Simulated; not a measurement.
Gas-phase electronic energies from the program, PBE0-D4/def2-TZVP geometries. CCSD(T)/CBS adds triple-zeta CCSD(T) − MP2 to the extrapolated MP2 energy (def2 sets, frozen cores). This one scheme is used for every species. Double bonds are as drawn, so ΔE can hold a change between cis and trans. DFT in def2-TZVPP. Each species was taken in one conformer, which may not be the lowest.

Consider the substitution at a C–C bond: `O=C(/C=C(\O)c1ccccc1)C(F)(F)F` + `NN` → `NNc1ccccc1` + `O=C(/C=C/O)C(F)(F)F`.

```csv
level,ΔE (eV)
BHLYP-D4,-0.02
PBE,-0.14
r2SCAN0,-0.08
CCSD/def2-SVP,-0.09
```

**Question.** What does CCSD(T)/CBS give? (An estimate is asked.)

**Answer.** The calculation gave: +0.06 eV. The listed levels differ from it by -0.08, -0.20, -0.14, -0.15 eV.

Largest T1 diagnostic among the species: 0.015.

Leaving LDA and LC-ωPBE aside and taking each functional with its dispersion term where it has one, the values, not all of them listed here, spread over 0.08 eV, from PBE-D4 to B97M-V. In def2-TZVPP, CCSD(T) changes the Hartree–Fock value by +0.18 eV (the triples alone add +0.03 eV) and MP2 changes it by +0.21 eV. The D4 term adds +0.09 eV with B3LYP and +0.06 eV with PBE0; it sums over pairs of atoms, weighted by their polarisabilities, and B3LYP, whose exchange is more repulsive, gets the larger term.

B3LYP here is the variant with VWN-RPA as its local correlation; programs differ in this.

CCSD(T)/CBS has its own doubt, a few kJ/mol and more with outer-core shells, so smaller differences from it don't rank the levels.

Wall-clock times of runs on species here (6 to 22 atoms): PBE-D4/def2-TZVPP single point (4 runs), 1.5 to 6 s each on 2 to 11 threads, plus one NVIDIA H100 GPU for 2 of the runs; PBE0-D4/def2-TZVP vibrational analysis (3 runs), 9 s to 10 min each on 2 to 4 threads, plus one NVIDIA H100 GPU for one of the runs. They ran on AMD EPYC 7R13 or Arm Neoverse V1 (where recorded). Some hosts and some GPUs were shared, and the program was a development build.
